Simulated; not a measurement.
Relaxation path of W(O)2(OH)2 (start shape: seesaw). Calculation: PBE-D3(BJ)/def2-TZVP with def2 ECPs, unrestricted as run.

```xyz
7

W     -0.1925    -0.2030    -0.0002
O     -1.0400     1.2650    -0.0002
O      1.5027    -0.2030    -0.0002
O     -0.1925    -0.2030    -1.8651
H      0.0555    -0.2949    -2.7954
O     -0.1925    -0.2030     1.8635
H      0.0592    -0.1583     2.7975
```
Charge 0, spin multiplicity 3.

Energy above the end point at the optimiser's evaluations (trial steps that it rejected included):

(evaluation, kcal/mol): (1, 33.56); (2, 16.94); (3, 12.08); (4, 9.78); (6, 6.61); (7, 5.42); (8, 2.79); (9, 2.42); (10, 1.14); (11, 0.50); (13, 0.25); (14, 0.93); (15, 0.05); (16, 0.17); (17, 0.02); (18, 0.02); (20, 0.00); (21, 0.00); (22, 0.00); (23, 0.00)

Distances along the way (Å):

```tsv
evaluation	W1–O2	W1–O3	W1–O6
1	1.70	1.70	1.86
5	1.79	1.83	1.90
9	1.81	1.78	1.92
14	1.79	1.80	1.90
18	1.80	1.80	1.90
23	1.80	1.80	1.91
```

Outcome: the intended bonds are there, in a shape that is four-coordinate with largest angles of 136° and 123°; minimum (C2). Spin–orbit coupling is left out, which matters for heavy atoms. The multiplicity was held at 3, so the path and shape are those of an excited state: this d0 W(VI) molecule has a closed-shell singlet ground state, which was not computed here. Another start of this set ends 7.98 kcal/mol lower at this level (four-coordinate with largest angles of 136° and 136°; that end against this one: sorted bond angles differing by up to 13°; H–O–W–O torsions 18/82/137° against 17/99/134°; C2). <S²> = 2.01.
